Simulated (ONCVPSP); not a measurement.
**Pseudopotential generation for indium: ONCV, PBE, scalar-relativistic.**

ONCVPSP 4.0.1 input, shortened (lines: element, Z, core and valence counts, functional; n l f; lmax; l rc ep ncon nbas qcut; lloc lpopt rc5 dvloc0; l nproj debl; icmod fcfact rcfact), PBE, scalar-relativistic:

```
  In 49.00    8    3        4      upf
    1    0    2.00
    2    0    2.00
    2    1    6.00
    3    0    2.00
    3    1    6.00
    3    2   10.00
    4    0    2.00
    4    1    6.00
    4    2   10.00
    5    0    2.00
    5    1    1.00
    2
    0    2.05    0.00    4    7    3.50
    1    2.75    0.00    5    9    2.80
    2    1.30    0.00    4    9   10.90
    4    5    1.15    4.00
    0    2    2.50
    1    1    2.40
    2    1    3.30
    1    0.65    0.00
```

All-electron outer shells of the reference configuration (PBE, scalar-relativistic, ld1.x):

```tsv
shell	level (eV)	outermost node (bohr)	outermost maximum (bohr)
4s	-119.66	0.41	0.77
4p	-78.13	0.42	0.82
4d	-18.62	0.40	0.94
5s	-8.21	1.02	2.16
5p	-2.52	1.14	2.85
```

**Question.** Does this generation succeed?

**Answer.** No. ONCVPSP 4.0.1 stopped with "ERROR pspot: first pseudo wave function has node, program will stop": the optimised pseudo-wave of the first projector has a node, so the radial equation cannot be inverted for a potential. It happened in the s channel.

Timing: the ONCVPSP run behind this lasted 0.58 s of wall time on one thread (processor not recorded).
